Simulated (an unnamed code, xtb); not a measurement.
One start relaxed at several levels (xtb for GFN2-xTB, else the unnamed code in def2-TZVP; the unnamed code runs restricted): C6H4, drawn as [CH]C(=C)C1=C=C1.

```xyz
10

C      0.0155    -0.1145     0.6087
C     -1.1883     0.2917     1.3870
C      0.9128    -0.9396     1.1433
C      0.1696     0.3628    -0.7656
C      0.8071     0.4299    -1.8941
C     -0.2806     1.1371    -1.9321
H     -2.0318    -0.3923     1.1569
H      1.7820    -1.2563     0.5795
H      0.7913    -1.3098     2.1540
H     -0.9774     1.7912    -2.4376
```
Charge 0, spin multiplicity 1.

Bonds are judged by distance (1.2 times the sum of covalent radii, 1.32 for bridging hydrogen, 1.5 where pieces are held stiffly; atoms across a flat four-ring of two O, N, S or halogen bridges, and doubly bridged s-block atoms, are not joined).

```tsv
level	first stationary point	lowering from it (kcal/mol)	final structure	point group	C–C bonds (Å)	C–H bonds (Å)	lowest mode (cm⁻¹)	rough cost (core-s, shared machine)
GFN2-xTB	minimum	0.0	[CH2]C1=C[C@@]12[C]=C2	C1	1.306 to 1.584	1.064 to 1.076	72	-
PBE-D3(BJ)	minimum	0.0	?	?	?	?	77	300
```

### Question
Estimate the withheld PBE-D3(BJ) entries.

### Answer

- PBE-D3(BJ), final structure: C=[C]/C=C1[C]=C\1
- PBE-D3(BJ), point group: Cs
- PBE-D3(BJ), C–C bonds (Å): 1.300 to 1.438
- PBE-D3(BJ), C–H bonds (Å): 1.088 to 1.095

GFN2-xTB: Another start of this set ends 64.9 kcal/mol lower at this level (C#CC=C=C=C; Cs).
PBE-D3(BJ): Another start of this set ends 31.1 kcal/mol lower at this level (C#CC=C=C=C; Cs).
